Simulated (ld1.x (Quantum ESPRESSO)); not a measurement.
**Plane-wave convergence, TM potential for Al (Z = 13)**

ld1.x (Quantum ESPRESSO) 7.5 input, shortened:

```
&input
   title='Al', zed=13., rel=1, dft='PZ', iswitch=3,
   config='[Ne] 3s1 3p0'
 /
 &inputp
   pseudotype=2, tm=.true., lloc=0,
   nlcc=.true., new_core_ps=.true., rcore=1.45
 /
2
3P  2  1   0.00   0.00  1.50  1.50  0.0
3S  1  0   1.00   0.00  1.55  1.55  0.0
 &test
   configts(1)='3s1 3p0'
 /
```

The pseudo-atom Hamiltonian at the reference potential is diagonalised in spherical Bessel functions j_l(qr) that vanish at 20 bohr, with q² up to the cutoff. All-electron valence levels (Ry): 3p -1.2784, 3s -1.7592.

How do the lowest levels (Ry) of each channel move with the cutoff, and are there ghosts?

| cutoff (Ry) | p #1 | p #2 | s #1 | d #1 | f #1 | Σ f·Δε (mRy) |
| --- | --- | --- | --- | --- | --- | --- |
| 8 | -1.2438 | -0.4822 | -1.7400 | -0.6367 | -0.2859 | 19.2 |
| 15 | -1.2473 | -0.4829 | -1.7476 | -0.6376 | -0.2859 | 11.7 |
| 21 | -1.2479 | -0.4833 | -1.7521 | -0.6386 | -0.2859 | 7.1 |
| 35 | -1.2664 | -0.4918 | -1.7581 | -0.6388 | -0.2859 | 1.2 |
| 45 | -1.2759 | -0.4965 | -1.7582 | -0.6389 | -0.2859 | 1.0 |
| 60 | -1.2781 | -0.4978 | -1.7590 | -0.6389 | -0.2859 | 0.3 |
| 400 | -1.2783 | -0.4979 | -1.7592 | -0.6390 | -0.2859 | 0.0 |

Result: no extra level below or beside the all-electron valence levels (p, s, d, f tested); 10 mRy is reached at 18 Ry and 1 mRy at 50 Ry.

The cutoffs count occupied waves only; the empty 3p level needs 40 Ry at the loose tolerance.

Cost: the calculation behind this took 1.3 s on one thread (processor not recorded).
